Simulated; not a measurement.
The numbers below are computed, except where a source is named.
Q: These are the eigenvalues of the occupied orbitals of an atom or ion with whole-number occupations (eV). Code: a radial shooting solver on a logarithmic mesh with Libxc functionals. Model: Dirac Kohn-Sham, PW91, spin-unpolarised, spherical densities, finite nucleus; Fermi nuclear charge, rms radius of each element as measured or else 0.836 A^(1/3) + 0.57 fm.

1s1/2: -153301.5
2s1/2: -29980.18
2p1/2: -29084.19
2p3/2: -22252.48
3s1/2: -7857.391
3p1/2: -7433.345
3p3/2: -5813.562
3d3/2: -5147.085
3d5/2: -4843.480
4s1/2: -2155.400
4p1/2: -1954.861
4p3/2: -1509.363
4d3/2: -1193.840
4d5/2: -1116.217
4f5/2: -700.4139
4f7/2: -678.4767
5s1/2: -533.7127
5p1/2: -448.9965
5p3/2: -330.6917
5d3/2: -206.9147
5d5/2: -189.6055
6s1/2: -108.7167
6p1/2: -82.2047
6p3/2: -62.0763
5f5/2: -51.8245
5f7/2: -49.0700
7p1/2: -24.5977
7p3/2: -21.1329

Which element is it, and in what charge state? The configuration may be excited. Open shells, if any, are shared by 2j + 1.

A: Z = 103, lawrencium, charge +3: Lr3+ in [Hg] 5f14 6p4 7p2. The list shows which subshells hold electrons but not how many an open one holds; the 1s level, -5633.7 hartree, gives Z - s = 106.1 by -(Z - s)^2/2, which with screening and relativity narrows Z to a few neighbours, and the depths of the outer levels then fix element, charge and occupations together.

Cost: the run behind this took 0.21 s of wall time on one thread (processor not recorded).
